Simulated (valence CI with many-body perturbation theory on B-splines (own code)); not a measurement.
E1 line list for Es⁹³⁺

Calculated by valence CI with perturbative core correlation (CI+MBPT): four valence electrons over a frozen Dirac-Fock core [He], radial functions for each j: 11 s, 11 p, 10 d, 8 f, 5 g, 2 h, with the one-electron correlation potential Σ1 (screened to all orders), the two-electron term Σ2, the three-electron term Σ3, Breit, model QED; selected single and double excitations, second order for the rest, scaled by the run's own slope (own B-spline code, finite nucleus).

No measured spectrum was set against this ion. As an estimate, large intervals hold to a few tenths of a per cent, small ones and those within an open d or f shell to about a per cent. Among the levels kept, up to 990 cm⁻¹ of a level comes from second order outside the variational space, and about a tenth of that is noise between levels of different J, which matters for small intervals.

Lines 201 to 250 of 584 in falling wavelength, among levels below 254310 × 10³ cm⁻¹, chosen from the strongest by gf and those to the six lowest levels. Wavelengths and rates use the calculated energies. Electric multipoles are in the length gauge, E1 and E2 with the static RPA response of the core. Weak lines are less certain than strong ones. Lines between different terms over intervals too small for the method are left out, as are lines whose strength nearly cancels. Where a level lies close to another of its J and parity, the split of strength between their lines is uncertain. The highest levels of a list are the least certain.

Levels are named by their leading jj configuration (3d3/2^4 stands for four electrons in 3d with j = 3/2), which in mixed levels can hold well under half, so a name can repeat and another be missing. Letters in brackets count levels of one name in rising energy.

| λ vac (Å) | Upper | Lower | A (s⁻¹) | log gf | Branch % |
| --- | --- | --- | --- | --- | --- |
| 2.173 | (2s^2 2p1/2 4p3/2) J=2 | (2s^2 2p1/2 3d5/2) J=3 | 4.26e+13 | -0.82 | 23.7 |
| 2.172 | (2s 2p1/2^2 4p3/2) J=2 | (2s 2p1/2^2 3d5/2) J=3 | 3.99e+13 | -0.85 | 22.6 |
| 2.098 | (2s 2p1/2^2 4f5/2) J=2 | (2s 2p1/2^2 3d5/2) J=2 | 5.57e+13 | -0.74 | 5.1 |
| 2.095 | (2s^2 2p1/2 4f5/2) J=2 | (2s^2 2p1/2 3d5/2) J=2 | 4.69e+13 | -0.81 | 3.3 |
| 2.094 | (2s^2 2p1/2 4f5/2) J=3 | (2s^2 2p1/2 3d5/2) J=3 | 5.34e+13 | -0.61 | 7.1 |
| 2.092 | (2s 2p1/2^2 4f5/2) J=3 | (2s 2p1/2^2 3d5/2) J=3 | 6.02e+13 | -0.56 | 6.8 |
| 2.072 | (2p1/2^2 2p3/2 3d3/2) J=3 | (2s 2p1/2^2 3d5/2) J=2 | 3.31e+14 | 0.17 | 34.7 |
| 2.069 | (2s 2p1/2^2 4f7/2) J=3 | (2s 2p1/2^2 3d5/2) J=2 | 6.68e+14 | 0.48 | 66.2 |
| 2.065 | (2s^2 2p1/2 4f7/2) J=3 | (2s^2 2p1/2 3d5/2) J=2 | 7.94e+14 | 0.55 | 73.9 |
| 2.064 | (2p1/2^2 2p3/2 3d3/2) J=3 | (2s 2p1/2^2 3d5/2) J=3 | 3.63e+13 | -0.79 | 3.8 |
| 2.064 | (2s^2 2p1/2 4f7/2) J=4 | (2s^2 2p1/2 3d5/2) J=3 | 1.00e+15 | 0.76 | 94.2 |
| 2.064 | (2s^2 2p1/2 4f7/2) J=3 | (2s^2 2p1/2 3d5/2) J=3 | 4.90e+13 | -0.66 | 4.6 |
| 2.063 | (2s 2p1/2^2 4f7/2) J=4 | (2s 2p1/2^2 3d5/2) J=3 | 1.03e+15 | 0.77 | 95.4 |
| 2.062 | (2s 2p1/2^2 4f7/2) J=3 | (2s 2p1/2^2 3d5/2) J=3 | 2.45e+13 | -0.96 | 2.4 |
| 2.051 | (2s^2 2p1/2 4f7/2) J=3 | (2s 2p1/2^2 3p3/2) J=2 | 1.62e+14 | -0.14 | 15.1 |
| 1.991 | (2s 2p1/2^2 4d3/2) J=1 | (2s 2p1/2^2 3p3/2) J=1 | 8.16e+13 | -0.84 | 10.7 |
| 1.991 | (2s 2p1/2 2p3/2^2) J=2 [a] | (2s^2 2p1/2 2p3/2) J=2 | 9.10e+11 | -2.57 | 1.3 |
| 1.987 | (2s 2p1/2 2p3/2^2) J=2 [a] | (2s^2 2p1/2 2p3/2) J=1 | 6.71e+13 | -0.70 | 96.5 |
| 1.986 | (2s^2 2p1/2 4d3/2) J=2 | (2s^2 2p1/2 3p3/2) J=2 | 7.39e+13 | -0.66 | 12.8 |
| 1.985 | (2s 2p1/2^2 4d3/2) J=2 | (2s 2p1/2^2 3p3/2) J=2 | 7.24e+13 | -0.67 | 9.2 |
| 1.983 | (2s^2 2p1/2 4d3/2) J=1 | (2s^2 2p1/2 3p3/2) J=1 | 7.20e+13 | -0.89 | 2.2 |
| 1.977 | (2s 2p1/2 2p3/2^2) J=3 | (2s^2 2p1/2 2p3/2) J=2 | 6.52e+13 | -0.57 | 99.5 |
| 1.966 | (2s^2 2p1/2 4f5/2) J=2 | (2s^2 2p1/2 3d3/2) J=1 | 6.12e+14 | 0.25 | 43.4 |
| 1.962 | (2s 2p1/2^2 4f5/2) J=3 | (2s 2p1/2^2 3d3/2) J=2 | 7.44e+14 | 0.48 | 84.6 |
| 1.960 | (2s 2p1/2^2 4f5/2) J=2 | (2s 2p1/2^2 3d3/2) J=2 | 1.47e+14 | -0.37 | 13.5 |
| 1.959 | (2s 2p1/2^2 4f5/2) J=2 | (2s 2p1/2^2 3d3/2) J=1 | 8.43e+14 | 0.38 | 77.1 |
| 1.959 | (2s^2 2p1/2 4f5/2) J=3 | (2s^2 2p1/2 3d3/2) J=2 | 5.41e+14 | 0.34 | 71.8 |
| 1.958 | (2p1/2^2 2p3/2^2) J=2 | (2s 2p1/2^2 2p3/2) J=1 | 1.98e+14 | -0.24 | 48.5 |
| 1.957 | (2s^2 2p1/2 4f5/2) J=2 | (2s^2 2p1/2 3d3/2) J=2 | 5.50e+13 | -0.80 | 3.9 |
| 1.957 | (2s 2p3/2^3) J=2 | (2s^2 2p3/2^2) J=2 | 2.05e+14 | -0.23 | 98.3 |
| 1.956 | (2p1/2 2p3/2^3) J=1 | (2s 2p1/2 2p3/2^2) J=1 [b] | 6.91e+13 | -0.92 | 11.0 |
| 1.954 | (2p1/2 2p3/2^3) J=1 | (2s 2p1/2 2p3/2^2) J=2 [b] | 5.66e+13 | -1.01 | 9.0 |
| 1.953 | (2p1/2 2p3/2^3) J=1 | (2s 2p1/2 2p3/2^2) J=1 [a] | 3.07e+14 | -0.28 | 48.7 |
| 1.952 | (2p1/2 2p3/2^3) J=2 | (2s 2p1/2 2p3/2^2) J=1 [b] | 8.04e+13 | -0.64 | 12.9 |
| 1.949 | (2p1/2 2p3/2^3) J=2 | (2s 2p1/2 2p3/2^2) J=2 [b] | 3.77e+14 | 0.03 | 60.7 |
| 1.949 | (2p1/2^2 2p3/2 3s) J=1 | (2s 2p1/2^2 3s) J=0 | 1.44e+14 | -0.61 | 9.6 |
| 1.949 | (2p1/2 2p3/2^3) J=2 | (2s 2p1/2 2p3/2^2) J=1 [a] | 5.78e+13 | -0.78 | 9.3 |
| 1.946 | (2s 2p3/2^3) J=1 | (2s^2 2p3/2^2) J=0 | 1.35e+14 | -0.64 | 26.8 |
| 1.946 | (2s 2p1/2 2p3/2 3p3/2) J=3 [c] | (2s^2 2p1/2 3p3/2) J=2 | 2.52e+14 | 0.00 | 19.0 |
| 1.946 | (2s 2p1/2 2p3/2 3d3/2) J=1 [c] | (2s^2 2p1/2 3d3/2) J=1 | 4.60e+13 | -1.11 | 2.0 |
| 1.946 | (2p1/2^2 2p3/2 3p3/2) J=1 | (2s 2p1/2^2 3p3/2) J=1 | 1.55e+14 | -0.58 | 9.1 |
| 1.946 | (2s 2p1/2 2p3/2 3p3/2) J=2 [c] | (2s^2 2p1/2 3p3/2) J=1 | 2.19e+14 | -0.21 | 17.4 |
| 1.946 | (2s 2p1/2^2 4d5/2) J=3 | (2s^2 2p1/2 3d5/2) J=2 | 2.90e+14 | 0.06 | 10.7 |
| 1.945 | (2s 2p1/2 2p3/2 3p3/2) J=2 [c] | (2s^2 2p1/2 3p3/2) J=2 | 3.01e+13 | -1.07 | 2.4 |
| 1.945 | (2p1/2^2 2p3/2 3d5/2) J=2 | (2s 2p1/2^2 3d5/2) J=2 | 1.57e+14 | -0.35 | 4.0 |
| 1.945 | (2s 2p1/2 2p3/2 3d5/2) J=4 [c] | (2s^2 2p1/2 3d5/2) J=3 | 3.42e+14 | 0.24 | 16.1 |
| 1.945 | (2p3/2^4) J=0 | (2s 2p3/2^3) J=1 | 8.33e+14 | -0.33 | 99.5 |
| 1.945 | (2p1/2^2 2p3/2 3p3/2) J=3 | (2s 2p1/2^2 3p3/2) J=2 | 2.04e+14 | -0.09 | 13.5 |
| 1.944 | (2s 2p1/2 2p3/2 3d5/2) J=3 [c] | (2s^2 2p1/2 3d5/2) J=2 | 1.08e+14 | -0.37 | 9.3 |
| 1.944 | (2p1/2^2 2p3/2 3p3/2) J=2 | (2s^2 2p1/2 3d5/2) J=2 | 6.00e+13 | -0.77 | 1.5 |

The run behind this took 1.7 min (wall time) on one thread of Arm Neoverse V1. The host was shared with other jobs, which can slow a run.
